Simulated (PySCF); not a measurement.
## Simulated characterisation data

Computed data (PySCF 2.14): geometry: GFN2-xTB, GIAO PBE0/pcSseg-1 shieldings. One computed conformer, fast rotation and ring inversion assumed for equivalent nuclei, no solvent, non-relativistic Hamiltonian.

Shifts are taken against calculated references (same method and geometry level): TMS for $^{1}$H and $^{13}$C. Splittings of carbon signals by F and P are missing where no couplings were computed. Where no couplings were computed, multiplicities follow the n + 1 count of equivalent neighbours, and m marks all less simple cases (inequivalent or close neighbours, rings, F or P nearby). Acid and N–H amide carbonyl carbons lie up to 10 ppm further downfield in solution (hydrogen bonding). Shifts are as computed. Against solution values, carbons near 30 ppm lie about +3 ppm off and those near 130 ppm about +5 ppm. Of 1211 compounds with measured shifts, 218 miss one by over three times the rms of a fit or turn the order of signals round; such compounds aren't used in these exercises. OH and NH positions are gas-phase values without hydrogen bonding to other molecules.

**1.** `Cc1n[nH]nc1[Si](C)(C)C`, C6H13N3Si. $^{1}$H NMR (600 MHz, computed): δ 10.82 (br s, 1H), 2.56 (s, 3H), 0.31 (s, 9H). $^{13}$C{$^{1}$H} NMR (computed): δ 154.2 (C), 147.4 (C), 14.1 (CH3), -1.1 (CH3).

**2.** SMILES O=C(O)C(F)=C1CC1, C5H5FO2. $^{1}$H NMR (600 MHz, computed): δ 6.37 (br s, 1H), 1.70 (m, 2H), 1.48 (m, 2H). $^{13}$C{$^{1}$H} NMR (computed): δ 166.3 (C), 150.1 (C), 127.0 (C), 8.9 (CH2), 7.0 (CH2).

**3.** `InChI=1S/C6H10O3Si/c1-7-10(8-2)6-4-3-5-9-6/h3-5,10H,1-2H3`. $^{1}$H NMR (600 MHz, computed): δ 7.73 (m, 1H), 7.07 (m, 1H), 6.69 (m, 1H), 5.22 (s, 1H), 4.06 (s, 6H). $^{13}$C{$^{1}$H} NMR (computed): δ 161.2, 152.2, 127.1, 116.0, 52.1.

Time and hardware: 3 timed runs behind this (PBE0/pcSseg-1 NMR shielding; inputs of 13 to 23 atoms) needed 28 s to 1.7 min of wall time each, on one thread of Arm Neoverse V1 (where recorded). Some hosts were shared with other jobs.
